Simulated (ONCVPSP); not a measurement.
**actinium (Ac): excitation energies, all-electron against ONCV**

| Quantity | Value |
| --- | --- |
| Element | Ac (Z = 89) |
| Generator | ONCVPSP 4.0.1 |
| Type | optimised norm-conserving Vanderbilt (ONCV) |
| Functional | PBE |
| Relativity | scalar-relativistic |
| Frozen core | [Xe] 4f14 5d10 |
| Valence charge | 11 |
| Reference configuration | 6s2 6p6 6d1 7s2 |
| Partial waves | 6s+7s: rc 2.60 bohr, ncon 4, nbas 8, qcut 4.6 1/bohr, 2 projectors; 6p: rc 2.20 bohr, ncon 5, nbas 10, qcut 4.4 1/bohr, 2 projectors, debl 2 Ha; 6d: rc 3.55 bohr, ncon 5, nbas 10, qcut 3.8 1/bohr, 2 projectors, debl 2.5 Ha; f scattering state at 0.25 Ha: rc 3.25 bohr, ncon 4, nbas 7, qcut 3.7 1/bohr, 3 projectors, debl 0.8 Ha |
| Local potential | polynomial inside 2.00 bohr (lpopt 2, dvloc0 3 Ha) |
| Core correction | none |

In the f channel the program set the typed energies aside and used 0.001, 0.801, 1.601 Ha.

Energies are relative to the spin-unpolarised reference configuration 6s2 6p6 6d1 7s2; without spin polarisation the order of configurations can differ from experiment. Not all tests gave a result: 1 of 4 tests not solved or not reliable.

| valence configuration | charge | ΔE all-electron (eV) | error AE − PS (meV) |
| --- | --- | --- | --- |
| 6s2 6p6 6d1 7s1 | +1 | 6.260 | -2.5 |
| 6s2 6p6 6d1 7s0 | +2 | 17.509 | -7.6 |
| 6s2 6p6 6d1.5 7s1.5 | 0 | 0.859 | -3.1 |

Levels in the configuration 6s2 6p6 6d1.5 7s1.5:

```csv
level,all-electron (eV),pseudo (eV)
6s,-40.156,-40.175
6p,-19.740,-19.741
6d,-2.034,-2.031
7s,-3.784,-3.786
```

Cost: the ONCVPSP run behind this took 5.8 s (wall time) on one thread (processor not recorded).
